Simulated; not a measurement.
Values are calculated unless marked as measured or tabulated.
Rn, 86 electrons, occupied as [Hg] 6p5 7p1 (not the ground configuration). Code: a radial shooting solver on a logarithmic mesh with Libxc functionals. Model: scalar-relativistic Kohn-Sham, SCAN, spin-unpolarised, spherical densities, finite nucleus; meta-GGA in the generalised Kohn-Sham scheme; Fermi nuclear charge, rms radius 5.6915 fm.

X-ray form factor f0, the Fourier transform of the density (f0(0) = 86):

| sin(theta)/lambda (1/angstrom) | f0 (electrons) |
|---|---|
| 0.05 | 84.014 |
| 0.1 | 80.721 |
| 0.15 | 76.667 |
| 0.2 | 72.328 |
| 0.25 | 68.184 |
| 0.3 | 64.372 |
| 0.4 | 57.616 |
| 0.5 | 51.734 |
| 0.6 | 46.620 |
| 0.8 | 38.484 |
| 1 | 32.334 |
| 1.25 | 26.276 |
| 1.5 | 21.627 |
| 2 | 16.054 |

Run time: the run behind this took 0.24 s (wall time) on one thread (processor not recorded).
